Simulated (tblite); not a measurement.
C3H14N2Si3.
Atom-mapped SMILES: `[CH2:1]=[CH:2][Si@@H:3]([SiH2:4][NH2:5])[N:6]([CH3:7])[SiH3:8]` (hydrogens: H9, H10 on C1; H11 on C2; H12 on Si3; H13, H14 on Si4; H15, H16 on N5; H17, H18, H19 on C7; H20, H21, H22 on Si8)

The geometry is computed with GFN2-xTB (gas phase).

(1) List the bond lengths, angles and torsions at this level.

Answers

(1) 
| bond | length (Å) | order |
| --- | --- | --- |
| C1=C2 | 1.324 | double |
| C2–Si3 | 1.899 | single |
| Si3–Si4 | 2.308 | single |
| Si4–N5 | 1.732 | single |
| Si3–N6 | 1.752 | single |
| N6–C7 | 1.448 | single |
| N6–Si8 | 1.731 | single |
| C1–H9 | 1.080 | single |
| C1–H10 | 1.079 | single |
| C2–H11 | 1.086 | single |
| Si3–H12 | 1.487 | single |
| Si4–H13 | 1.470 | single |
| Si4–H14 | 1.468 | single |
| N5–H15, N5–H16 | 1.007 | single |
| C7–H17, C7–H18, C7–H19 | 1.091 | single |
| Si8–H20 | 1.472 | single |
| Si8–H21, Si8–H22 | 1.463 | single |

Bonds in one row agree within 0.01 Å and their mean is given. Orders are formal, as drawn. A selection of angles:
| angle | degrees |
| --- | --- |
| C1–C2–Si3 | 124.8 |
| C2–Si3–Si4 | 113.3 |
| C2–Si3–N6 | 109.3 |
| Si4–Si3–N6 | 111.8 |
| Si3–Si4–N5 | 113.7 |
| Si3–N6–C7 | 117.0 |
| Si3–N6–Si8 | 125.0 |
| C7–N6–Si8 | 115.3 |
| H15–N5–Si4 | 118.5 |
| H16–N5–Si4 | 118.4 |

Dihedral angles: C1–C2–Si3–Si4 15° (synperiplanar); C2–Si3–Si4–N5 -79° (synclinal); C2–Si3–N6–C7 78° (synclinal).

Of the pairs four or more bonds apart, Si4···H21 is among the closest relative to their van der Waals radii: 3.09 Å, 94 % of the sum of Bondi's values. N6 (nitrogen bridging silicon atoms) is almost planar (angles 125.0°, 117.0° and 115.3°, sum 357.3°, 0.16 Å off the plane of its three neighbours). Si4 (SiH2 silicon) is distorted tetrahedral (angles from 102.1° to 115.2°). Si8 (SiH3 silicon) is tetrahedral (angles from 106.3° to 112.5°). N5 (silicon-bound nitrogen) is pyramidal (angles 118.5°, 118.4° and 108.9°, sum 345.8°, 0.26 Å off the plane of its three neighbours). Si3 (SiH silicon) is distorted tetrahedral (angles from 102.9° to 114.1°). The 3 N–Si bonds span 1.731 Å (N6–Si8, drawn single) to 1.752 Å (Si3–N6, drawn single), a spread of 0.021 Å.

Point group: C1 (no symmetry element, even within 0.4 Å). Its GFN2-xTB frequencies are all real (lowest 22 cm⁻¹). The numbers are those of one conformer (C1–C2–Si3–Si4 15°, C2–Si3–Si4–N5 -79°, Si3–Si4–N5–H 67° and -69°, C2–Si3–N6–C7 78°). 3 starts were optimised and ended at 0.00, 0.02 and 0.99 kcal/mol (GFN2-xTB); the lowest of these is shown.

Time: 5.4 s. Hardware: Arm Neoverse N1, one thread, no GPU, shared host. That covers the optimisation of the geometry.
